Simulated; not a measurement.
Results of a calculation; reference values are marked as such.
Pb IV, 79 electrons, occupied as [Xe] 4f14 5d10 6s1.

Code: a radial shooting solver on a logarithmic mesh with Libxc functionals. Model: non-relativistic Kohn-Sham, r2SCAN, spin-polarised, spherical densities, point nucleus; open shells are filled with parallel spins first (spin-orbit coupling, left out, can overturn this in heavy ions); meta-GGA in the generalised Kohn-Sham scheme; relativity is left out, which matters for an element this heavy.

Energy parts (eV):
total: -531345.50
kinetic: 531224.23
electron-nucleus: -1262275.53
Hartree: 209577.96
exchange-correlation: -9872.16

Orbitals (lengths in bohr, moments of r in powers of bohr; <r^-3> diverges for s and p1/2; r(max) is where P^2 peaks; r(90%) holds 90 % of the orbital's charge):
| orbital | occ. | eigenvalue (eV) | r(90%) | <r^-3> | r(max) | <r^4> |
|---|---|---|---|---|---|---|
| 1s up | 1 | -79110.94 | 0.0328 | - | 0.01225 | 5.226e-07 |
| 1s down | 1 | -79110.92 | 0.0328 | - | 0.01225 | 5.226e-07 |
| 2s up | 1 | -13379.26 | 0.119 | - | 0.06649 | 0.00008352 |
| 2s down | 1 | -13379.26 | 0.119 | - | 0.06649 | 0.00008352 |
| 2p up | 3 | -12878.90 | 0.106 | 19600 | 0.05157 | 0.00005220 |
| 2p down | 3 | -12878.90 | 0.106 | 19600 | 0.05157 | 0.00005220 |
| 3s up | 1 | -3219.619 | 0.284 | - | 0.1811 | 0.002796 |
| 3s down | 1 | -3219.609 | 0.284 | - | 0.1811 | 0.002796 |
| 3p up | 3 | -2981.995 | 0.276 | 4322 | 0.1702 | 0.002463 |
| 3p down | 3 | -2981.983 | 0.276 | 4322 | 0.1702 | 0.002463 |
| 3d up | 5 | -2539.285 | 0.250 | 771.9 | 0.1337 | 0.001626 |
| 3d down | 5 | -2539.276 | 0.250 | 771.9 | 0.1337 | 0.001626 |
| 4s up | 1 | -740.8199 | 0.608 | - | 0.4016 | 0.05973 |
| 4s down | 1 | -740.7851 | 0.608 | - | 0.4016 | 0.05972 |
| 4p up | 3 | -635.6657 | 0.619 | 1040 | 0.4003 | 0.06378 |
| 4p down | 3 | -635.6290 | 0.619 | 1040 | 0.4003 | 0.06376 |
| 4d up | 5 | -442.0452 | 0.643 | 166.0 | 0.3916 | 0.07334 |
| 4d down | 5 | -442.0068 | 0.643 | 166.0 | 0.3916 | 0.07332 |
| 4f up | 7 | -180.8923 | 0.701 | 37.96 | 0.3464 | 0.1065 |
| 4f down | 7 | -180.8506 | 0.701 | 37.96 | 0.3464 | 0.1065 |
| 5s up | 1 | -144.7841 | 1.35 | - | 0.8758 | 1.477 |
| 5s down | 1 | -144.7076 | 1.35 | - | 0.8761 | 1.471 |
| 5p up | 3 | -109.5037 | 1.47 | 189.9 | 0.9207 | 2.038 |
| 5p down | 3 | -109.4140 | 1.47 | 190.1 | 0.9210 | 2.013 |
| 5d up | 5 | -52.3187 | 1.89 | 20.73 | 1.061 | 5.541 |
| 5d down | 5 | -52.0068 | 1.86 | 21.04 | 1.060 | 5.216 |
| 6s up | 1 | -33.6206 | 3.30 | - | 2.106 | 51.23 |
| 6s down | 0 | -31.4787 | 3.31 | - | 2.084 | 52.06 |

The highest occupied level is 6s up at -33.621 eV. Summed over all electrons, <r^2> = 40.95 bohr^2, which gives a Langevin (diamagnetic) susceptibility term of -32.4 x 10^-6 cm^3/mol. The spin density at the nucleus is 34.30 e/bohr^3 (1s 0.15, 2s 0.07, 3s 0.05, 4s -0.01, 5s 0.18, 6s 33.87). Virial ratio -V/T = 2.00023.

Cost: the run behind this took 0.25 s (wall time) on one thread (processor not recorded).
